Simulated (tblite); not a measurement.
Species: C7H16N2Si.
Geometry (GFN2-xTB, Å), atoms numbered from 1 in this order:
```
atom  x, y, z in Å
C1     0.0450    2.0745    1.2180
C2    -0.1396    1.3581   -0.1157
C3     1.1244    1.4631   -1.0029
C4     1.7731    0.0735   -0.8737
N5     0.9764   -0.6210    0.1210
Si6    1.5142   -1.4252    1.5381
N7    -0.3320   -0.0744    0.1196
C8    -1.1662   -0.7035   -0.8674
C9    -2.6423   -0.7032   -0.6076
C10   -1.8578   -1.9707   -0.4675
H11   -0.8052    1.8747    1.8647
H12    0.1253    3.1477    1.0616
H13    0.9451    1.7198    1.7125
H14   -1.0250    1.7557   -0.6203
H15    1.7848    2.2498   -0.6437
H16    0.8624    1.6800   -2.0377
H17    2.8137    0.1205   -0.5563
H18    1.7318   -0.4661   -1.8293
H19    2.9065   -1.7796    1.2571
H20    0.6800   -2.6154    1.7114
H21    1.4505   -0.6219    2.7684
H22   -0.8401   -0.6174   -1.9054
H23   -2.9820   -0.2227    0.2961
H24   -3.3120   -0.5944   -1.4473
H25   -1.9805   -2.7444   -1.2097
H26   -1.6713   -2.3349    0.5294
```

Computed with GFN2-xTB (tblite): harmonic, unscaled wavenumbers at the GFN2-xTB geometry, gas phase. Against measured fundamentals such values can be off by several per cent, at times by over 20. Modes of hydrogen on silicon can be 10 to 20 % off. One conformer, not necessarily the lowest. The optimisation stopped once no atom felt more than 0.01 eV/Å.

Lowest wavenumbers of the output (negative numbers stand for imaginary wavenumbers):
```
mode    cm-1
  1     -71.1
  2      40.0
  3      51.5
  4      91.0
  5     130.5
  6     156.8
  7     210.9
  8     227.3
```

Problem. Is this structure a minimum?

Solution. No. 1 mode is imaginary beyond 20i (71i cm⁻¹), so at this level the point lies at or near a first-order saddle.

Problem. Which atoms move in the imaginary mode?

Solution. 71i: H21 (Si–H hydrogen) 32 %, H20 (Si–H hydrogen) 30 %, H19 (Si–H hydrogen) 19 %. These are shares of the mass-weighted motion.

Problem. What is the remedy?

Solution. Step along that mode in both directions, optimise again with tighter thresholds and repeat the frequencies. The zero-point energy of this point (136.1 kcal/mol) counts the 71 real modes alone, and thermal corrections from it aren't those of a minimum.

On one thread, Arm Neoverse V1 (aarch64), on a shared host, this took 1.5 s. This covers the Hessian and the dipole derivatives.
